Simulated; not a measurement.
**What each rung costs, and what it gives**

Saddle point of C$_{2}$H$_{7}$AlS, singlet (C₂H₇AlS ([CH3][CH2][AlH][SH]) → AlHS ([AlH][S]) + C₂H₆ (CC); bonds formed: C2–H5; bonds broken: Al1–C2, S4–H5), PBE0-D4/def2-TZVP structure:

Al1  (-1.022, 1.167, 0.667)
C2  (0.697, 0.080, 0.117)
C3  (0.137, -1.238, -0.412)
S4  (-0.896, 2.608, -0.818)
H5  (0.223, 1.276, -0.524)
H6  (-1.745, 0.500, 1.895)
H7  (1.609, 0.355, -0.424)
H8  (1.031, 0.006, 1.164)
H9  (-0.186, -1.129, -1.450)
H10  (-0.728, -1.584, 0.163)
H11  (0.878, -2.042, -0.377)
(Å)

Barriers are electronic and count from the start structure reached by relaxing down the imaginary mode.

Basis: as named in each row; cores frozen in the correlated methods. B3LYP uses VWN-RPA correlation. Extrapolation: Hartree–Fock as exp(−7.88 √X), correlation as X^−2.97.

Times are rough, for one single point on 4 threads of a shared host (Intel Xeon).

The estimate by CCSD(T) at an estimated basis limit (MP2 extrapolated from triple and quadruple zeta, plus CCSD(T) − MP2 in triple zeta) is 1.927 eV.

```csv
method,basis,time (s),barrier (eV),method less estimate
HF,STO-3G,under 1,5.190,3.263
PBE-D4,STO-3G,under 1,3.175,1.249
SPW92,def2-SVP,1,1.361,-0.565
B3LYP-D4,6-31G,2,2.028,0.101
PBE-D4,def2-SVP,2,1.567,-0.360
PBE0-D4,def2-SVP,2,1.774,-0.153
SPW92,def2-TZVPP,3,1.377,-0.550
B3LYP-D4,def2-TZVPP,4,1.891,-0.036
BLYP-D4,def2-TZVPP,5,1.748,-0.179
PBE-D4,def2-TZVPP,5,1.577,-0.350
PBE0-D4,def2-TZVPP,6,1.766,-0.161
BHLYP-D4,def2-TZVPP,6,2.125,0.199
CCSD(T),def2-SVP,6,2.102,0.175
CAM-B3LYP-D4,def2-TZVPP,6,2.008,0.082
wB97M-V,def2-SVP,6,1.969,0.042
RPA on PBE,def2-TZVPP,7,1.998,0.072
r2SCAN-D4,def2-TZVPP,8,1.676,-0.251
r2SCAN0-D4,def2-TZVPP,8,1.818,-0.108
B2PLYP,def2-TZVPP,10,1.933,0.007
PBE-QIDH,def2-TZVPP,10,1.897,-0.030
wB97X-V,def2-TZVPP,11,2.026,0.100
wB97M-V,def2-TZVPP,12,1.961,0.035
B97M-V,def2-TZVPP,13,1.817,-0.110
MP2,def2-QZVPP,46,1.839,-0.088
CCSD(T),def2-TZVPP,97,1.986,0.060
```

All methods are single points on the PBE0-D4 structures.

The T1 diagnostic stays at or below 0.017.

Labels in which every atom is bracketed show which atoms are joined, not bond orders.
